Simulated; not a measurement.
Results of a calculation; reference values are marked as such.
The neptunium ion Np1.75+, 91.25 electrons, occupied as [Rn] 5f(up 2, down 2) 6d(up 0.5, down 0.5) 7s(up 0.25, down 0) (fractional occupations, a model configuration).

Code: a radial shooting solver on a logarithmic mesh with Libxc functionals. Model: scalar-relativistic Kohn-Sham, PBE, spin-polarised, spherical densities, finite nucleus; Fermi nuclear charge, rms radius 5.7436 fm.

Energy parts (eV):
total: -782265.63
kinetic: 922871.40
electron-nucleus: -1981668.83
Hartree: 289610.72
exchange-correlation: -13078.92

Orbitals (lengths in bohr, moments of r in powers of bohr; <r^-3> diverges for s and p1/2; r(90%) holds 90 % of the orbital's charge):
\begin{tabular}{lrrrrr}
orbital & occ. & eigenvalue (eV) & <1/r> & r(90%) & <r^-3> \\ \hline
1s up & 1 & -119036.2 & 125.0 & 0.0249 & - \\
1s down & 1 & -119036.2 & 125.0 & 0.0249 & - \\
2s up & 1 & -22362.28 & 29.47 & 0.0882 & - \\
2s down & 1 & -22362.28 & 29.47 & 0.0882 & - \\
2p up & 3 & -18524.36 & 24.49 & 0.0862 & 49730 \\
2p down & 3 & -18524.36 & 24.49 & 0.0862 & 49730 \\
3s up & 1 & -5676.265 & 10.86 & 0.214 & - \\
3s down & 1 & -5676.264 & 10.86 & 0.214 & - \\
3p up & 3 & -4613.047 & 9.458 & 0.224 & 12110 \\
3p down & 3 & -4613.046 & 9.458 & 0.224 & 12110 \\
3d up & 5 & -3702.550 & 8.764 & 0.211 & 1333 \\
3d down & 5 & -3702.549 & 8.764 & 0.211 & 1333 \\
4s up & 1 & -1465.326 & 4.742 & 0.450 & - \\
4s down & 1 & -1465.324 & 4.742 & 0.450 & - \\
4p up & 3 & -1117.942 & 4.163 & 0.490 & 3203 \\
4p down & 3 & -1117.940 & 4.163 & 0.490 & 3203 \\
4d up & 5 & -772.5016 & 3.761 & 0.520 & 322.0 \\
4d down & 5 & -772.4994 & 3.761 & 0.520 & 322.0 \\
4f up & 7 & -408.3062 & 3.418 & 0.537 & 72.28 \\
4f down & 7 & -408.3042 & 3.418 & 0.537 & 72.28 \\
5s up & 1 & -336.8458 & 2.146 & 0.921 & - \\
5s down & 1 & -336.8435 & 2.146 & 0.921 & - \\
5p up & 3 & -228.8178 & 1.850 & 1.05 & 766.7 \\
5p down & 3 & -228.8150 & 1.850 & 1.05 & 766.7 \\
5d up & 5 & -116.1039 & 1.537 & 1.25 & 63.09 \\
5d down & 5 & -116.0986 & 1.537 & 1.25 & 63.09 \\
6s up & 1 & -61.3066 & 0.9172 & 2.04 & - \\
6s down & 1 & -61.2895 & 0.9174 & 2.04 & - \\
6p up & 3 & -35.4368 & 0.7281 & 2.55 & 123.1 \\
6p down & 3 & -35.3929 & 0.7290 & 2.55 & 123.4 \\
5f up & 2 & -15.6776 & 0.9673 & 2.24 & 6.252 \\
5f down & 2 & -15.6507 & 0.9686 & 2.23 & 6.268 \\
7s up & 0.25 & -13.7550 & 0.3561 & 5.04 & - \\
7s down & 0 & -13.5770 & 0.3564 & 5.03 & - \\
6d up & 0.5 & -12.7114 & 0.4596 & 4.16 & 5.019 \\
6d down & 0.5 & -12.5755 & 0.4614 & 4.14 & 5.077 \\
\end{tabular}

The highest occupied level is 6d down at -12.575 eV. The configuration is held as typed, so some empty levels lie below it. The density falls to 0.001 e/bohr^3 at r = 4.21 bohr. The spin density at the nucleus is 57.03 e/bohr^3 (1s 0.18, 2s 0.05, 3s 0.03, 4s -0.02, 5s 0.05, 6s -0.73, 7s 57.46).

The calculation behind this took 0.38 s of wall time on one thread (processor not recorded).
